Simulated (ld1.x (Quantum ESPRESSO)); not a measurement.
# Pseudopotential generation for Ba (Z = 56): RRKJ, PBEsol, scalar-relativistic.

```json
{
  "Element": "barium (Ba)",
  "Generator": "ld1.x (Quantum ESPRESSO) 7.5",
  "Type": "norm-conserving RRKJ (Kleinman–Bylander form)",
  "Functional": "PBEsol",
  "Relativity": "scalar-relativistic",
  "Frozen core": "[Xe]",
  "Valence charge": "2",
  "Reference configuration": "5d0 6s1 6p1",
  "Partial waves": "6s (bound): rc 4.20 bohr; 5d (bound, empty): rc 3.30 bohr; 6p (bound): rc 3.45 bohr",
  "Local potential": "the p channel",
  "Core correction": "Bessel-smoothed model core, default radius (core density twice the valence density)",
  "rho0": "0.02"
}
```

All-electron outer shells of the reference configuration (PBEsol, scalar-relativistic, ld1.x):

```json
{"shell": "5s", "level (eV)": "-34.87", "outermost node (bohr)": "0.80", "outermost maximum (bohr)": "1.47"}
{"shell": "5p", "level (eV)": "-19.87", "outermost node (bohr)": "0.86", "outermost maximum (bohr)": "1.67"}
{"shell": "6s", "level (eV)": "-3.82", "outermost node (bohr)": "1.96", "outermost maximum (bohr)": "4.10"}
{"shell": "5d", "level (eV)": "-2.84", "outermost node (bohr)": "1.00", "outermost maximum (bohr)": "2.43"}
{"shell": "6p", "level (eV)": "-1.73", "outermost node (bohr)": "2.34", "outermost maximum (bohr)": "5.34"}
```

Question: Is a potential produced?

Answer: No. ld1.x (Quantum ESPRESSO) 7.5 stopped with "compute_chi: n is too large": the Bessel-function wave could not be built (negative determinant in compute_phi), and the routine for χ then failed on it.

Run time: the calculation behind this lasted 0.1 s of wall time on one thread (processor not recorded).
